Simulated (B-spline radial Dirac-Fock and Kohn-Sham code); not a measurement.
These are calculated numbers from an atomic code on a B-spline grid; the model is independent-particle photoionisation in a Dirac-Hartree-Slater potential with a Latter tail, all multipoles, thresholds from Dirac-Fock ΔSCF. Kinetic energies are from the vacuum level. Open shells are spread statistically over j, without multiplet splitting. Without correlation, outer binding energies are uncertain by a few eV, most for open f shells.

Question: A free atom or ion in its tabulated ground configuration is ionised with 753 eV photons and gives these photoelectron lines. Identify it and assign the lines.

| kinetic energy (eV) | relative cross section |
| --- | --- |
| 177.9 | 73.8 |
| 193.7 | 100.0 |
| 294.6 | 1.2 |
| 374.0 | 0.86 |
| 457.2 | 4.6 |
| 575.8 | 4.0 |
| 588.4 | 6.5 |
| 685.2 | 0.20 |
| 699.8 | 0.82 |
| 714.6 | 4.4 |
| 716.3 | 5.7 |

Answer: Cf³⁺, [Rn] 5f9. Binding energies are hν less the kinetic energy: 4f5/2 575.1 eV, 4f7/2 559.3 eV, 5s 458.4 eV, 5p1/2 379.0 eV, 5p3/2 295.8 eV, 5d3/2 177.2 eV, 5d5/2 164.6 eV, 6p1/2 67.77 eV, 6p3/2 53.18 eV, 5f5/2 38.43 eV, 5f7/2 36.66 eV.

Run: 13 s of CPU time on 1 thread of Neoverse-N1 (shared host), peak memory 0.49 GiB.
